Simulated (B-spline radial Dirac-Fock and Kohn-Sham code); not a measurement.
**Magnetic form factor of the 5d shell of Bh³³⁺**

System: bohrium as Bh³³⁺ in the configuration [Xe] 4f14 5d6 (predicted ground configuration).

Method: relativistic Hartree-Fock (Dirac-Fock) wave functions, averaged over the configuration. Computed with an atomic code on a B-spline grid. ⟨j_K⟩ is the integral of the 5d radial density with the spherical Bessel function j_K(4πsr), s = sin θ/λ.

```csv
s (Å⁻¹),⟨j0⟩,⟨j2⟩,⟨j4⟩
0,1.0000,0.0000,0.0000
0.05,0.9932,0.0027,0.0000
0.1,0.9729,0.0108,0.0000
0.15,0.9398,0.0238,0.0002
0.2,0.8951,0.0411,0.0006
0.25,0.8402,0.0620,0.0014
0.3,0.7768,0.0853,0.0029
0.35,0.7070,0.1101,0.0051
0.4,0.6329,0.1352,0.0083
0.45,0.5564,0.1596,0.0125
0.5,0.4798,0.1822,0.0180
0.6,0.3332,0.2188,0.0323
0.7,0.2056,0.2399,0.0507
0.8,0.1047,0.2433,0.0716
0.9,0.0337,0.2302,0.0926
1,-0.0087,0.2037,0.1113
1.1,-0.0268,0.1684,0.1256
1.2,-0.0267,0.1293,0.1339
1.4,0.0028,0.0570,0.1311
1.6,0.0380,0.0093,0.1066
```

Radial moments of the shell: ⟨r²⟩ = 0.3724, ⟨r⁴⟩ = 0.1923, ⟨r⁶⟩ = 0.1256 in powers of bohr.
